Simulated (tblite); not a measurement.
Species: C9H11Cl.
Structure used (GFN2-xTB), in Å, numbered top down from 1:
```
atom  x, y, z in Å
C1    -2.312   -0.788    0.522
C2    -1.896    0.442   -0.274
C3    -0.733    0.140   -1.231
C4     0.513   -0.209   -0.492
C5     1.011   -1.447   -0.286
C6     2.209   -1.368    0.528
C7     2.447   -0.079    0.827
C8     1.406    0.734    0.196
C9     1.409    2.071    0.273
Cl10   0.286    3.131   -0.451
H11   -3.143   -0.551    1.183
H12   -1.482   -1.149    1.125
H13   -2.625   -1.587   -0.146
H14   -2.746    0.803   -0.857
H15   -1.603    1.235    0.416
H16   -1.011   -0.700   -1.870
H17   -0.559    1.009   -1.869
H18    0.600   -2.367   -0.662
H19    2.790   -2.221    0.830
H20    3.251    0.330    1.408
H21    2.180    2.589    0.828
```

Computed values, GFN2-xTB/tblite, gas phase, harmonic and unscaled. Against measured fundamentals such values can be off by several per cent, at times by over 20. One conformer, not necessarily the lowest.

Harmonic wavenumbers (cm⁻¹): 62.5, 75.1, 94.8, 136.1, 165.0, 230.7, 259.2, 280.7, 354.0, 383.3, 437.5, 527.1, 620.0, 664.4, 692.7, 781.4, 789.3, 803.5, 821.2, 845.6, 860.9, 865.7, 898.5, 936.1, 1019.4, 1064.0, 1079.3, 1093.4, 1114.0, 1127.5, 1198.3, 1200.7, 1231.4, 1255.3, 1294.9, 1320.9, 1328.2, 1346.3, 1415.4, 1474.4, 1489.0, 1503.3, 1507.1, 1556.2, 1623.9, 1636.3, 2971.0, 2973.1, 2984.3, 2994.0, 3030.4, 3034.0, 3039.3, 3046.1, 3128.1, 3136.2, 3151.2.

A = 1267, B = 1075, C = 650.3 MHz; mass 154.055 u (most abundant isotopes); point group C1, symmetry number 1.

Zero-point energy?

Half the sum of the wavenumbers: 37476 cm⁻¹ = 107.15 kcal/mol.

Give the ideal-gas entropy at 200 K and 1 bar in the rigid-rotor, harmonic-oscillator model (classical rotation).

Translation 39.05, rotation 29.08, vibration 18.94: S = 87.1 cal/(mol K).

And Cp and H(200 K) − H(0)?

Cp = 29.00 cal/(mol K), of which vibrations give 21.05 (their classical limit is 57 R = 113.3); H(200 K) − H(0) = 3.70 kcal/mol without the zero-point energy, 2.11 from vibrations.

What must be added to the electronic energy to get the Gibbs energy at 200 K and 1 bar?

ZPE + [H(200 K) − H(0)] − T·S = 107.15 + 3.70 − 17.41 = 93.44 kcal/mol.

How do the functions run with temperature in this model?

```json
{"T (K)": "100", "S (cal/(mol K))": "70.9", "Cp (cal/(mol K))": "19.0", "H − H(0) (kcal/mol)": "1.31", "G − H(0) (kcal/mol)": "-5.78", "ln q(vib)": "1.57"}
{"T (K)": "300", "S (cal/(mol K))": "100.9", "Cp (cal/(mol K))": "40.4", "H − H(0) (kcal/mol)": "7.16", "G − H(0) (kcal/mol)": "-23.12", "ln q(vib)": "6.88"}
{"T (K)": "500", "S (cal/(mol K))": "126.8", "Cp (cal/(mol K))": "61.7", "H − H(0) (kcal/mol)": "17.47", "G − H(0) (kcal/mol)": "-45.94", "ln q(vib)": "12.28"}
{"T (K)": "800", "S (cal/(mol K))": "160.7", "Cp (cal/(mol K))": "82.2", "H − H(0) (kcal/mol)": "39.35", "G − H(0) (kcal/mol)": "-89.22", "ln q(vib)": "20.29"}
{"T (K)": "1000", "S (cal/(mol K))": "180.0", "Cp (cal/(mol K))": "90.9", "H − H(0) (kcal/mol)": "56.71", "G − H(0) (kcal/mol)": "-123.34", "ln q(vib)": "25.34"}
```

q(vib) and H(0) count from the zero-point level.

Which modes carry the vibrational entropy at 200 K?

62.5 cm⁻¹: 3.59; 75.1 cm⁻¹: 3.23; 94.8 cm⁻¹: 2.79; 136.1 cm⁻¹: 2.11; 165.0 cm⁻¹: 1.76; 230.7 cm⁻¹: 1.19 cal/(mol K); the other 51 give 4.27 together.

Hindered rotation and anharmonicity are outside this model. Other conformers, if any are populated, would add a mixing term that is left out. The structure is chiral; the term R ln 2 for an equal mix with its mirror image is left out.

Timing: the GFN2-xTB harmonic vibrations run behind this (21 atoms in its input) took 1.1 s of wall time on one thread of Arm Neoverse V1. The host was shared with other jobs, which can slow a run.
